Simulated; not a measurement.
Consider the ligand exchange at a B–O bond: `BOB[SiH2][AlH2]` + `[F][Al]([F])[SH]` → `B[S][Al]([F])[F]` + `OB[SiH2][AlH2]`.

Computed with an electronic-structure code on PBE0-D4/def2-TZVP structures; ΔE is electronic, products minus reactants. CCSD(T)/CBS is the MP2 limit (def2-TZVPP, def2-QZVPP) plus CCSD(T) − MP2 in def2-TZVPP, frozen cores. DFT in def2-TZVPP. One conformer a species, not always the lowest. Close contacts that the SMILES don't draw, and that count in the energies: H···Al 1.92 Å in `B[S][Al]([F])[F]`.

`BOB[SiH2][AlH2]`:

Cartesian coordinates in Å:
```
B 0.171 0.797 2.669
O -0.170 0.972 1.394
B -0.427 1.132 0.095
Si 0.662 0.158 -1.303
Al -0.500 -1.944 -1.817
H 0.945 1.565 3.165
H -0.316 -0.119 3.268
H -1.365 1.825 -0.197
H 0.759 0.994 -2.536
H 2.041 -0.123 -0.805
H -0.155 -3.269 -1.011
H -1.643 -1.988 -2.920
```

`[F][Al]([F])[SH]`:

Cartesian coordinates in Å:
```
F 0.882 1.410 -0.660
Al 0.548 0.077 0.231
F 1.670 -0.487 1.279
S -1.340 -0.939 0.040
H -1.760 -0.061 -0.890
```

`B[S][Al]([F])[F]`:

```xyz
7

B     1.129   -0.093    0.505
S     0.392    1.478    0.778
Al   -0.987    0.236   -0.380
F    -1.045    0.373   -2.012
F    -2.191   -0.580    0.376
H     2.197   -0.459    0.872
H     0.504   -0.957   -0.139
```

`OB[SiH2][AlH2]`:

```xyz
10

O    -0.472   -2.307   -0.265
B     0.292   -1.406    0.393
Si   -0.467    0.419    0.810
Al    0.190    1.941   -0.999
H    -0.018   -3.135   -0.447
H     1.432   -1.688    0.669
H     0.143    0.922    2.079
H    -1.949    0.399    0.978
H     1.713    2.371   -1.162
H    -0.864    2.482   -2.057
```

```json
{"level": "PBE", "ΔE (kJ/mol)": "15.0"}
{"level": "BLYP", "ΔE (kJ/mol)": "40.2"}
```

**Question.** What does CCSD(T)/CBS give? (An estimate is asked.)

**Answer.** The program gave: +15.8 kJ/mol. The listed levels differ from it by -0.8, 24.4 kJ/mol.

Largest T1 diagnostic among the species: 0.017.

Leaving LDA and LC-ωPBE aside and taking each functional with its dispersion term where it has one, the values, not all of them listed here, spread over 25.6 kJ/mol, from PBE-QIDH to BLYP-D4. In def2-TZVPP, CCSD(T) changes the Hartree–Fock value by −37.8 kJ/mol (the triples alone add −6.2 kJ/mol) and MP2 changes it by −41.3 kJ/mol.

CCSD(T)/CBS has its own doubt, a few kJ/mol and more with outer-core shells, so smaller differences from it don't rank the levels.

Wall times of runs on species here (5 to 12 atoms): BLYP-D4/def2-TZVPP single point (4 runs), 0.75 to 3.1 s each; PBE0-D4/def2-TZVPP single point (4 runs), 1.1 to 3.6 s each; LC-wPBE/def2-TZVPP single point (3 runs), 1.4 to 3.2 s each; PBE0-D4/def2-TZVP relaxation (4 runs), 10 s to 2.9 min each; CCSD(T)/def2-TZVPP single point (4 runs), 12 s to 2 min each; PBE0-D4/def2-TZVP vibrational analysis (4 runs), 26 s to 2.3 min each. They ran on 2 to 4 threads of various AMD EPYC, Arm Neoverse and Intel Xeon processors (where recorded). Some hosts were shared, and the program was a development build.
